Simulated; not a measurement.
Reactions of `CCC(CC)C(C)C`.

Computed with an electronic-structure code on PBE0-D4/def2-TZVP structures; ΔE is electronic, products minus reactants. CBS: MP2 limit from def2 TZ/QZ plus the TZ coupled-cluster correction, frozen cores. This one scheme is used for every species. Triplets are unrestricted, without spin–orbit coupling. def2 core potentials past Kr. For Sn outer-core shells are correlated without core-valence functions, which leaves a few kJ/mol of doubt a bond. One conformer a species, not always the lowest.

(1) Order these by ΔE at CCSD(T)/CBS, lowest first. (Estimate.)
A. `CCC(CC)C(C)C` + `BN[SiH3]` → `CCBN[SiH3]` + `CCCC(C)C`
B. `CCC(CC)C(C)C` → `CCC(CC)CC` + `[CH2]` (triplet)
C. `CCC(CC)C(C)C` + `[OH][Sn][OH]` → `CC(C)[O][Sn][OH]` + `CCCCC`
D. `CCC(CC)C(C)C` → `CCCC(CC)CC`
E. `CCC(CC)C(C)C` → `CC(C)CCC(C)C`
F. `CCC(CC)C(C)C` + `CCCCN` → `CCCCNC(C)C` + `CCCCC`

Largest T1 diagnostic: 0.018, for `[OH][Sn][OH]`.

## Answers

(1) A (-38.2 kJ/mol), E (-10.6 kJ/mol), D (+0.9 kJ/mol), F (+19.9 kJ/mol), C (+39.7 kJ/mol), B (+437.4 kJ/mol).

Wall times of runs on species here: PBE0-D4/def2-TZVP vibrational analysis (3 runs), 1.9 to 38 s each. They ran on 2 to 4 threads of AMD EPYC 7R13 or Arm Neoverse V2 (where recorded). Some shared hosts; development build.
